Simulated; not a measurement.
Reactions of C3H4FN (`NC1=C(F)C1`).

Calculated with an electronic-structure code (gas phase, PBE0-D4/def2-TZVP geometries, no zero-point term in ΔE). CCSD(T)/CBS is the MP2 limit (def2-TZVPP, def2-QZVPP) plus CCSD(T) − MP2 in def2-TZVPP, frozen cores. This one scheme is used for every species, atoms too. Functionals use def2-TZVPP. No spin–orbit coupling; open shells (•) take unrestricted orbitals. Spin–orbit coupling would lower the free atoms: a little for C, F. Bonds to Br are less sure, by a few kJ/mol each and by 10 to 20 or more in all where they break to atoms, as the def2 sets lack core-valence functions. Scalar relativity is left out up to krypton. Each species was taken in one conformer, which may not be the lowest.

```csv
reaction,PBE-D4 (eV),HF/CBS(def2) (eV),CCSD(T)/CBS(def2) (eV)
`NC1=C(F)C1` + H₂O → `NC1=C(O)C1` + H–F,-0.22,-0.18,-0.25
`NC1=C(F)C1` → `NC1(F)C=C1`,-0.38,-0.62,-0.60
`NC1=C(F)C1` → `N=C1CC1F`,-0.58,-0.78,-0.68
`NC1=C(F)C1` → `N=C=CCF`,-1.20,-1.59,-1.35
`NC1=C(F)C1` → 3 C• + F• + 4 H• + N•,39.09,25.11,37.07
`NC1=C(F)C1` + HBr → `FC1=C(Br)C1` + NH₃,0.16,0.24,0.09
`NC1=C(F)C1` + H₂O → `OC1=C(F)C1` + NH₃,0.32,0.30,0.35
`NC1=C(F)C1` + H₂ → `NC1=CC1` + H–F,-1.16,-1.43,-1.39
`NC1=C(F)C1` → `C=NC(=C)F`,-1.46,-1.89,-1.66
```

Largest T1 diagnostic: 0.013, for `N=C=CCF`.

Wall times of runs on species here (2 to 10 atoms): CCSD(T)/def2-QZVPP single point (5 runs), 0.15 to 10 s each; PBE0-D4/def2-TZVP vibrational analysis (13 runs), 0.15 s to 3.5 min each. They ran on 2 threads of various AMD EPYC, Arm Neoverse and Intel Xeon processors (where recorded). Some hosts were shared with other jobs. The program was a development build.
